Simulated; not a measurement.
All-electron atom: Eu III in [Kr] 4d10 4f7 5s1.5 5p6 6s0.5 (fractional occupations, a model configuration).

All-electron calculation, Dirac Kohn-Sham, LDA (Slater exchange, VWN5 correlation), spin-unpolarised, spherical densities, point nucleus; open shells are shared between the two j in proportion to 2j + 1. Program: a radial shooting solver on a logarithmic mesh with Libxc functionals.

Energy parts (eV):
total: -295061.56
kinetic: 320789.30
electron-nucleus: -723305.90
Hartree: 113857.47
exchange-correlation: -6402.43

Orbitals (lengths in bohr, moments of r in powers of bohr; r(90%) holds 90 % of the orbital's charge):
1s1/2: occ. 2; eigenvalue (eV) -48292.77; r(90%) 0.0404; <1/r> 70.19; small-component weight 5.49e-02
2s1/2: occ. 2; eigenvalue (eV) -7941.491; r(90%) 0.147; <1/r> 16.71; small-component weight 1.21e-02
2p1/2: occ. 2; eigenvalue (eV) -7537.696; r(90%) 0.130; <1/r> 16.70; small-component weight 1.22e-02
2p3/2: occ. 4; eigenvalue (eV) -6890.396; r(90%) 0.139; <1/r> 14.82; small-component weight 1.13e-02
3s1/2: occ. 2; eigenvalue (eV) -1759.808; r(90%) 0.366; <1/r> 6.080; small-component weight 3.81e-03
3p1/2: occ. 2; eigenvalue (eV) -1585.100; r(90%) 0.359; <1/r> 5.999; small-component weight 3.75e-03
3p3/2: occ. 4; eigenvalue (eV) -1453.202; r(90%) 0.377; <1/r> 5.523; small-component weight 3.51e-03
3d3/2: occ. 4; eigenvalue (eV) -1149.881; r(90%) 0.349; <1/r> 5.402; small-component weight 3.40e-03
3d5/2: occ. 6; eigenvalue (eV) -1121.151; r(90%) 0.355; <1/r> 5.284; small-component weight 3.33e-03
4s1/2: occ. 2; eigenvalue (eV) -362.1549; r(90%) 0.815; <1/r> 2.540; small-component weight 1.21e-03
4p1/2: occ. 2; eigenvalue (eV) -294.7065; r(90%) 0.844; <1/r> 2.434; small-component weight 1.13e-03
4p3/2: occ. 4; eigenvalue (eV) -265.4575; r(90%) 0.887; <1/r> 2.272; small-component weight 1.05e-03
4d3/2: occ. 4; eigenvalue (eV) -154.2595; r(90%) 0.977; <1/r> 2.051; small-component weight 8.83e-04
4d5/2: occ. 6; eigenvalue (eV) -149.0154; r(90%) 0.992; <1/r> 2.011; small-component weight 8.60e-04
5s1/2: occ. 1.5; eigenvalue (eV) -61.1739; r(90%) 1.97; <1/r> 0.9736; small-component weight 2.57e-04
5p1/2: occ. 2; eigenvalue (eV) -42.7649; r(90%) 2.25; <1/r> 0.8590; small-component weight 2.04e-04
5p3/2: occ. 4; eigenvalue (eV) -38.7571; r(90%) 2.38; <1/r> 0.8025; small-component weight 1.83e-04
4f5/2: occ. 3; eigenvalue (eV) -19.7800; r(90%) 1.61; <1/r> 1.441; small-component weight 4.80e-04
4f7/2: occ. 4; eigenvalue (eV) -19.1477; r(90%) 1.64; <1/r> 1.422; small-component weight 4.71e-04
6s1/2: occ. 0.5; eigenvalue (eV) -15.2721; r(90%) 4.89; <1/r> 0.3719; small-component weight 4.65e-05

The highest occupied level is 6s1/2 at -15.272 eV. The density falls to 0.001 e/bohr^3 at r = 3.92 bohr.

Cost: the run behind this needed 0.16 s on one thread (processor not recorded).
